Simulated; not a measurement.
Relaxation of [H11Si5]+ (intended: bonds 11 H–Si, 4 Si–Si; bond Si5-H15 stretched by 0.5 A). Method: PBE0/def2-TZVP, restricted.

Input:
```yaml
crystal:
  periodic: [false, false, false]
  atoms:
    - { symbol: Si, position_ang: [-1.1279, 0.0054, 2.0248] }
    - { symbol: Si, position_ang: [0.027, 0.0101, -0.0046] }
    - { symbol: Si, position_ang: [-0.0362, 2.316, -0.6837] }
    - { symbol: Si, position_ang: [-1.236, -1.4011, -1.4941] }
    - { symbol: Si, position_ang: [2.2211, -0.8153, 0.5377] }
    - { symbol: H, position_ang: [-0.8077, 0.6819, 3.2915] }
    - { symbol: H, position_ang: [-2.3792, -0.6583, 2.419] }
    - { symbol: H, position_ang: [0.606, 3.1548, 0.3234] }
    - { symbol: H, position_ang: [0.6524, 2.4218, -1.9652] }
    - { symbol: H, position_ang: [-1.4412, 2.6987, -0.8168] }
    - { symbol: H, position_ang: [-0.4462, -1.5798, -2.7073] }
    - { symbol: H, position_ang: [-1.5002, -2.6868, -0.8566] }
    - { symbol: H, position_ang: [-2.5007, -0.7388, -1.8058] }
    - { symbol: H, position_ang: [2.3619, -0.8777, 1.9923] }
    - { symbol: H, position_ang: [2.3892, -2.6133, -0.2224] }
    - { symbol: H, position_ang: [3.2176, 0.0827, -0.0325] }
basis:
  gaussian: { orbitals: def2-TZVP }
hamiltonian:
  xc: pbe0
total_charge: 1
magnetization:
  spin_polarized: false
relax:
  f_tol: 0.004
  max_steps: 150
  escape_saddle: false
```

Output:

```
[...]
these checks for a lower state are left out or cut short: starts, cluster_reference, orbital_swaps, neighbouring_geometries, increment
integrals: 0.27 GiB planned
1824 factors; their error is unknown
mean field: 2.15 GiB planned
mean field -39544.05013132 eV, -1453.2170384061 hartree, gradient 1.8e-5 eV, S^2 0.000000; 0 other end points of the search recorded, 0 dependent functions left out
the calculation of the forces begins
reference -39544.05018254 eV, -1453.2170402884 hartree; 40, 40 occupied and 211, 211 virtual orbitals, 1824 factors
relax step  30: F+E_penalty+E_count = -39544.05013132 eV  Δ(F+E_penalty+E_count) = -1.181e-3 eV  max|allowed force component| = 6.429e-3 eV/Å  Δτ_max = 0.0463 Å  (27 SCF iters, accepted)
these checks for a lower state are left out or cut short: starts, cluster_reference, orbital_swaps, neighbouring_geometries, increment
integrals: 0.27 GiB planned
1824 factors; their error is unknown
mean field: 2.14 GiB planned
mean field evaluation 224: about -39544.0509 eV, gradient 3.5e-5 eV
mean field -39544.05093507 eV, -1453.2170679435 hartree, gradient 1.7e-5 eV, S^2 0.000000; 0 other end points of the search recorded, 0 dependent functions left out
the calculation of the forces begins
reference -39544.05098625 eV, -1453.2170698240 hartree; 40, 40 occupied and 211, 211 virtual orbitals, 1824 factors
relax step  31: F+E_penalty+E_count = -39544.05093507 eV  Δ(F+E_penalty+E_count) = -8.038e-4 eV  max|allowed force component| = 3.377e-2 eV/Å  Δτ_max = 0.0949 Å  (27 SCF iters, accepted)
these checks for a lower state are left out or cut short: starts, cluster_reference, orbital_swaps, neighbouring_geometries, increment
integrals: 0.27 GiB planned
1824 factors; their error is unknown
mean field: 2.15 GiB planned
mean field -39544.05106134 eV, -1453.2170725837 hartree, gradient 1.7e-5 eV, S^2 0.000000; 0 other end points of the search recorded, 0 dependent functions left out
the calculation of the forces begins
reference -39544.05111251 eV, -1453.2170744641 hartree; 40, 40 occupied and 211, 211 virtual orbitals, 1824 factors
relax step  32: F+E_penalty+E_count = -39544.05106134 eV  Δ(F+E_penalty+E_count) = -1.263e-4 eV  max|allowed force component| = 5.497e-2 eV/Å  Δτ_max = 0.0743 Å  (27 SCF iters, accepted)
these checks for a lower state are left out or cut short: starts, cluster_reference, orbital_swaps, neighbouring_geometries, increment
integrals: 0.27 GiB planned
1824 factors; their error is unknown
mean field: 2.15 GiB planned
mean field -39544.05138255 eV, -1453.2170843879 hartree, gradient 1.4e-5 eV, S^2 0.000000; 0 other end points of the search recorded, 0 dependent functions left out
the calculation of the forces begins
reference -39544.05143371 eV, -1453.2170862682 hartree; 40, 40 occupied and 211, 211 virtual orbitals, 1824 factors
relax step  33: F+E_penalty+E_count = -39544.05138255 eV  Δ(F+E_penalty+E_count) = -3.212e-4 eV  max|allowed force component| = 1.971e-2 eV/Å  Δτ_max = 0.0104 Å  (23 SCF iters, accepted)
these checks for a lower state are left out or cut short: starts, cluster_reference, orbital_swaps, neighbouring_geometries, increment
integrals: 0.27 GiB planned
1824 factors; their error is unknown
mean field: 2.15 GiB planned
mean field -39544.05148066 eV, -1453.2170879934 hartree, gradient 1.0e-5 eV, S^2 0.000000; 0 other end points of the search recorded, 0 dependent functions left out
the calculation of the forces begins
reference -39544.05153183 eV, -1453.2170898739 hartree; 40, 40 occupied and 211, 211 virtual orbitals, 1824 factors
relax step  34: F+E_penalty+E_count = -39544.05148066 eV  Δ(F+E_penalty+E_count) = -9.811e-5 eV  max|allowed force component| = 5.776e-3 eV/Å  Δτ_max = 0.0062 Å  (24 SCF iters, accepted)
these checks for a lower state are left out or cut short: starts, cluster_reference, orbital_swaps, neighbouring_geometries, increment
integrals: 0.27 GiB planned
1824 factors; their error is unknown
mean field: 2.15 GiB planned
mean field -39544.05145575 eV, -1453.2170870781 hartree, gradient 1.8e-5 eV, S^2 0.000000; 0 other end points of the search recorded, 0 dependent functions left out
the calculation of the forces begins
reference -39544.05150692 eV, -1453.2170889586 hartree; 40, 40 occupied and 211, 211 virtual orbitals, 1824 factors
relax step  35: F+E_penalty+E_count = -39544.05145575 eV  Δ(F+E_penalty+E_count) = +2.490e-5 eV  max|allowed force component| = 1.735e-2 eV/Å  Δτ_max = 0.0049 Å  (23 SCF iters, rejected (line search))
these checks for a lower state are left out or cut short: starts, cluster_reference, orbital_swaps, neighbouring_geometries, increment
integrals: 0.27 GiB planned
1824 factors; their error is unknown
mean field: 2.15 GiB planned
mean field evaluation 256: about -39544.0515 eV, gradient 7.5e-5 eV
mean field -39544.05149214 eV, -1453.2170884153 hartree, gradient 7.5e-5 eV, S^2 0.000000; 0 other end points of the search recorded, 0 dependent functions left out
the calculation of the forces begins
reference -39544.05154331 eV, -1453.2170902958 hartree; 40, 40 occupied and 211, 211 virtual orbitals, 1824 factors
relax step  36: F+E_penalty+E_count = -39544.05149214 eV  Δ(F+E_penalty+E_count) = -1.148e-5 eV  max|allowed force component| = 3.106e-3 eV/Å  Δτ_max = 0.0024 Å  (20 SCF iters, accepted)
these checks for a lower state are left out or cut short: starts, cluster_reference, orbital_swaps, neighbouring_geometries, increment
integrals: 0.27 GiB planned
1824 factors; their error is unknown
mean field: 2.15 GiB planned
mean field -39544.05150027 eV, -1453.2170887141 hartree, gradient 1.5e-5 eV, S^2 0.000000; 0 other end points of the search recorded, 0 dependent functions left out
the calculation of the forces begins
reference -39544.05155144 eV, -1453.2170905946 hartree; 40, 40 occupied and 211, 211 virtual orbitals, 1824 factors
relax step  37: F+E_penalty+E_count = -39544.05150027 eV  Δ(F+E_penalty+E_count) = -8.131e-6 eV  max|allowed force component| = 3.902e-3 eV/Å  Δτ_max = 0.0079 Å  (23 SCF iters, accepted)
these checks for a lower state are left out or cut short: starts, cluster_reference, orbital_swaps, neighbouring_geometries, increment
integrals: 0.27 GiB planned
1824 factors; their error is unknown
mean field: 2.15 GiB planned
mean field -39544.05150459 eV, -1453.2170888730 hartree, gradient 1.5e-5 eV, S^2 0.000000; 0 other end points of the search recorded, 0 dependent functions left out
the calculation of the forces begins
reference -39544.05155577 eV, -1453.2170907537 hartree; 40, 40 occupied and 211, 211 virtual orbitals, 1824 factors
relax step  38: F+E_penalty+E_count = -39544.05150459 eV  Δ(F+E_penalty+E_count) = -4.326e-6 eV  max|allowed force component| = 2.648e-3 eV/Å  Δτ_max = 0.0076 Å  (23 SCF iters, accepted)
integrals: 0.27 GiB planned
1824 factors; their error is unknown
mean field: 2.15 GiB planned
mean field -39544.05150459 eV, -1453.2170888730 hartree, gradient 1.5e-5 eV, S^2 0.000000; 1 other end points of the search recorded, 0 dependent functions left out
the calculation of the forces begins
reference -39544.05155577 eV, -1453.2170907537 hartree; 40, 40 occupied and 211, 211 virtual orbitals, 1824 factors
Total energy: -39544.05155577 eV, -1453.2170907537 hartree
Atom 0 at    -1.140779     0.441538     1.787072 Å, force    -0.000930    -0.000927     0.000433 eV/Å
Atom 1 at     0.074814    -0.426176    -0.010295 Å, force    -0.000256     0.000943    -0.002132 eV/Å
Atom 2 at    -0.550581     2.146331     0.344602 Å, force     0.002648    -0.002076    -0.001563 eV/Å
Atom 3 at    -1.183240    -1.378659    -1.767965 Å, force    -0.000110     0.000215     0.000521 eV/Å
Atom 4 at     2.374795    -0.811926     0.364202 Å, force     0.000545     0.000446     0.000824 eV/Å
Atom 5 at    -0.432661     0.469290     3.081542 Å, force    -0.000234     0.000608     0.000132 eV/Å
Atom 6 at    -2.582124     0.124813     1.794826 Å, force     0.000022     0.000047     0.000046 eV/Å
Atom 7 at     0.620505     3.002757     0.625088 Å, force     0.000272     0.000276     0.000190 eV/Å
Atom 8 at     0.240569     1.106850    -0.695602 Å, force    -0.000749     0.000583     0.001481 eV/Å
Atom 9 at    -1.512036     2.659310    -0.653406 Å, force    -0.000615     0.000184     0.000084 eV/Å
Atom 10 at    -0.376408    -1.284570    -3.004991 Å, force     0.000016     0.000202     0.000549 eV/Å
Atom 11 at    -1.415124    -2.777778    -1.340572 Å, force    -0.000031    -0.000076    -0.000293 eV/Å
Atom 12 at    -2.443822    -0.604598    -1.853280 Å, force    -0.000058    -0.000499     0.000085 eV/Å
Atom 13 at     2.829875     0.231408     1.312825 Å, force     0.000107    -0.000613    -0.000345 eV/Å
Atom 14 at     2.429953    -2.168113     0.957363 Å, force    -0.000002     0.000675    -0.000286 eV/Å
Atom 15 at     3.066164    -0.730176    -0.941710 Å, force    -0.000625     0.000014     0.000273 eV/Å
Dipole moment:    -0.102969     0.292850     0.093884 e Å
```

Vibrations at the relaxed geometry, end of the output:

```
Atom 9 at    -1.512036     2.659310    -0.653406 Å, force    -0.000639     0.000055     0.000067 eV/Å
Atom 10 at    -0.376408    -1.284570    -3.004991 Å, force     0.000020     0.000223     0.000557 eV/Å
Atom 11 at    -1.415124    -2.777778    -1.340572 Å, force    -0.000007    -0.000065    -0.000294 eV/Å
Atom 12 at    -2.443822    -0.604598    -1.853280 Å, force    -0.000052    -0.000545    -0.000049 eV/Å
Atom 13 at     2.829875     0.231408     1.312825 Å, force     0.000099    -0.000655    -0.000373 eV/Å
Atom 14 at     2.429953    -2.168113     0.957363 Å, force    -0.000026     0.000673    -0.000296 eV/Å
Atom 15 at     3.066164    -0.730176    -0.941710 Å, force    -0.000582    -0.000006     0.000286 eV/Å
Dipole moment:    -0.102966     0.292849     0.093879 e Å
Vibrations: 57.22 72.97 78.32 85.81 90.21 100.10 256.90 322.57 341.56 368.02 414.82 431.87 457.28 478.95 489.17 527.42 550.54 562.86 575.39 610.17 621.19 786.71 826.12 851.08 881.48 897.95 917.42 920.89 923.26 926.30 1430.90 1461.85 2242.22 2242.67 2259.95 2266.78 2267.40 2270.37 2274.22 2275.24 2294.49 2303.14 cm⁻¹, zero-point energy 2.542531 eV
```

Outcome: it rearranges (lost Si2–Si3; formed Si1–Si3, Si2–H9); minimum. Another start of this set ends 0.43 kcal/mol lower at this level (bonds 12 H–Si, 5 Si–Si; Cs). Bonds are judged by distance (1.2 times the sum of covalent radii, 1.32 for bridging hydrogen, 1.5 where pieces are held stiffly; atoms across a flat four-ring of two O, N, S or halogen bridges, and doubly bridged s-block atoms, are not joined). Atom labels in these lines count from 1, the log counts from 0.
